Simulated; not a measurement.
Results of a calculation; reference values are marked as such.
Minus the highest occupied eigenvalue as an estimate of the ionisation energy, Ag to Ag19+. The LB94 potential has the -1/r tail that LDA and GGA lack but no energy functional. Code: a radial shooting solver on a logarithmic mesh with Libxc functionals. Model: scalar-relativistic Kohn-Sham, LB94 model potential, spin-polarised, spherical densities, finite nucleus; open shells are filled with parallel spins first (spin-orbit coupling, left out, can overturn this in heavy ions); Fermi nuclear charge, rms radius 4.5454 fm.

| species | configuration | HOMO | -e(HOMO) (eV) | <r> (bohr) | IE, NIST (eV) | kind |
|---|---|---|---|---|---|---|
| Ag | [Kr] 4d10 5s1 | 5s up | 9.195 | 2.90 | 7.576 | exp. |
| Ag+ | [Kr] 4d10 | 4d | 22.778 | 1.38 | 21.484 | exp. |
| Ag2+ | [Kr] 4d9 | 4d down | 36.626 | 1.31 | 34.8 | semi-emp. |
| Ag3+ | [Kr] 4d8 | 4d down | 51.872 | 1.25 | 49 | theory |
| Ag4+ | [Kr] 4d7 | 4d down | 68.338 | 1.20 | 65 | theory |
| Ag5+ | [Kr] 4d6 | 4d down | 85.928 | 1.16 | 82 | theory |
| Ag6+ | [Kr] 4d5 | 4d up | 106.57 | 1.13 | 106 | theory |
| Ag7+ | [Kr] 4d4 | 4d up | 126.05 | 1.09 | 125 | theory |
| Ag8+ | [Kr] 4d3 | 4d up | 146.38 | 1.06 | 145 | theory |
| Ag9+ | [Kr] 4d2 | 4d up | 167.54 | 1.03 | 167 | theory |
| Ag10+ | [Kr] 4d1 | 4d up | 189.51 | 1.01 | 188 | theory |
| Ag11+ | [Kr] | 4p | 273.30 | 0.895 | 271.5 | semi-emp. |
| Ag12+ | [Ar] 3d10 4s2 4p5 | 4p down | 298.51 | 0.880 | 294 | theory |
| Ag13+ | [Ar] 3d10 4s2 4p4 | 4p down | 324.36 | 0.865 | 321 | theory |
| Ag14+ | [Ar] 3d10 4s2 4p3 | 4p up | 352.91 | 0.857 | 347 | theory |
| Ag15+ | [Ar] 3d10 4s2 4p2 | 4p up | 379.78 | 0.844 | 381 | theory |
| Ag16+ | [Ar] 3d10 4s2 4p1 | 4p up | 407.25 | 0.830 | 408.4 | semi-emp. |
| Ag17+ | [Ar] 3d10 4s2 | 4s | 479.32 | 0.788 | 469 | theory |
| Ag18+ | [Ar] 3d10 4s1 | 4s up | 509.55 | 0.779 | 500.9 | semi-emp. |
| Ag19+ | [Ar] 3d10 | 3d | 880.89 | 0.336 | 885 | theory |

Reference values: NIST Atomic Spectra Database (exp. = measured, semi-emp. = semi-empirical, theory = theoretical value adopted there). Open shells are spherical and high-spin; term and fine-structure splittings are not resolved.

Cost: 20 timed runs behind this took 0.09 to 2.5 s of wall time each (median 0.12 s), on one thread (processor not recorded).
